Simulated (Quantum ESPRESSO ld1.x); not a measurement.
One sound ld1.x (Quantum ESPRESSO 7.5) input for the fluorine ion F3+ gives E = -94.7279 hartree in 23 iterations:

```
 &input
    zed=9.0,
    iswitch=1,
    rel=0,
    dft='PZ',
    config='[He] 2s2 2p2',
    verbosity='high',
    prefix='ld1',
    max_out_wfc=37,
    file_charge='ld1.rho',
 /
```

Changed or added lines, one case at a time, and what came of them:

- isic=1 latt=1: refused. The program stops in ld1_readin with "isic and latter correction not allowed": the two corrections exclude each other.
- rmax=4.0: harmless. The energy moves by less than 1e-5 hartree against the default mesh (-94.7279 hartree).
- dft='HF': refused. The program stops in ld1_setup with "HF not implemented yet": ld1.x has no Hartree-Fock; KLI and OEP are its exact-exchange options.
- config='[He] 2s2 2p2 8s1': refused. The program stops in el_config with "wrong main quantum number": the config string takes n from 1 to 7 alone.
- config='[He] 2s2 2p': refused. The program stops in el_config with "no occupancy field?": each term needs its occupation.
- config='[Zn] 2s2 2p2': refused. The program stops in el_config with "wrong core: Zn": the cores known are He, Ne, Ar, Kr, Xe, Hg and Rn.
- dft='B3LYP': silently wrong. The run ends normally but computes no exact exchange: ld1.x 7.5 accepts the name and uses a semilocal functional in its place (index line 7 12 9 7 0 0 0). The numbers are not those of the hybrid.
